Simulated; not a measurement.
Members of the series SiXY, Y = methyl; each row names its spin state. All species are isolated molecules in the gas phase. One relaxed conformer stands for each flexible species; it need not be the lowest. Strings in code marks are SMILES.

Quantity: adiabatic spin-state energy, in kcal/mol. For a triplet the (2e,2o) space is a single restricted open-shell determinant. The restricted reference of `C[Si]C`, `C[Si]O`, `B[Si]C`, `C[Si]S` and `C[SiH]` is unstable towards unrestricted orbitals.

A: `C[Si]S`: multiplicity 3 minus multiplicity 1
B: `C[Si]C`: multiplicity 3 minus multiplicity 1
C: `B[Si]C`: multiplicity 3 minus multiplicity 1
D: `C[Si]N`: multiplicity 3 minus multiplicity 1
E: `C[Si]O`: multiplicity 3 minus multiplicity 1
F: `C[SiH]`: multiplicity 3 minus multiplicity 1

Question: Order them by adiabatic spin-state energy (lowest first) at the level frozen-core SC-NEVPT2@CASSCF(2e,2o)/cc-pVTZ // B3LYP-D3(BJ)/def2-TZVP.

Answer: C (3.98 kcal/mol), F (21.2 kcal/mol), B (24.8 kcal/mol), A (33.3 kcal/mol), E (41.1 kcal/mol), D (41.6 kcal/mol)
